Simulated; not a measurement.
Values are calculated unless marked as measured or tabulated.
Species: Lr2+. Configuration: [Rn] 5f14 7s1. Code: a radial shooting solver on a logarithmic mesh with Libxc functionals. Model: scalar-relativistic Kohn-Sham, XLYP, spin-polarised, spherical densities, finite nucleus; open shells are filled with parallel spins first (spin-orbit coupling, left out, can overturn this in heavy ions); Fermi nuclear charge, rms radius 5.95 fm (estimated from 0.836 A^(1/3) + 0.57 fm).

Local quantities along the radius. ELF = 1/(1 + alpha^2) is the electron localisation function; alpha = (tau - tau_W)/tau_unif compares the Pauli kinetic energy density with that of the uniform gas (summed over spins); s = |grad rho|/(2 (3 pi^2)^(1/3) rho^(4/3)) is the reduced gradient. tau is taken from the large components.

r (bohr)	ELF	alpha	s
0.0009066	1.000	0.01808	0.9960
0.001249	0.999	0.02249	0.8698
0.001706	0.999	0.02921	0.7823
0.00233	0.998	0.04039	0.7264
0.003183	0.996	0.06055	0.6998
0.004349	0.990	0.1006	0.7013
0.005942	0.965	0.1891	0.7284
0.008182	0.856	0.4097	0.7658
0.01118	0.560	0.8873	0.7440
0.01527	0.340	1.394	0.5500
0.02086	0.448	1.109	0.3173
0.0285	0.699	0.6556	0.3030
0.03894	0.725	0.6166	0.4207
0.05362	0.439	1.131	0.4578
0.07326	0.409	1.203	0.2272
0.1001	0.686	0.6771	0.2617
0.1367	0.523	0.9541	0.4324
0.1868	0.369	1.308	0.2023
0.2552	0.701	0.6535	0.2603
0.3514	0.483	1.035	0.5328
0.4801	0.375	1.290	0.2606
0.6559	0.639	0.7521	0.3294
0.896	0.489	1.023	0.4735
1.224	0.494	1.012	0.5565
1.686	0.452	1.102	0.8782
2.303	0.209	1.947	1.396
3.146	0.282	1.597	1.815
4.298	0.730	0.6076	3.440
5.872	0.892	0.3482	10.03
8.022	0.788	0.5184	47.48

On this mesh the ELF has minima near r = 0.015, 0.062, 0.16, 0.41, 1.1, 2.7 bohr, which separate the shells, and maxima near 0.033 (0.75), 0.10 (0.69), 0.26 (0.70), 0.66 (0.64), 1.4 (0.51), 5.9 (0.89).

Self-consistent cycle (total energy in hartree, residual of the potential): 1: -37469.94716, 3e+01; 2: -37493.23764, 1e+01; 3: -37495.19061, 2e+00; 4: -37494.09024, 1e+00; 5: -37494.35383, 3e-01; 6: -37494.38601, 5e-02; 7: -37494.38811, 1e-02; 8: -37494.38817, 4e-03; 9: -37494.38819, 6e-04; 10: -37494.38819, 2e-04; 11: -37494.38819, 2e-05; 12: -37494.38819, 9e-07; 13: -37494.38819, 5e-08; 14: -37494.38819, 2e-08.

The run behind this took 0.41 s on one thread (processor not recorded).
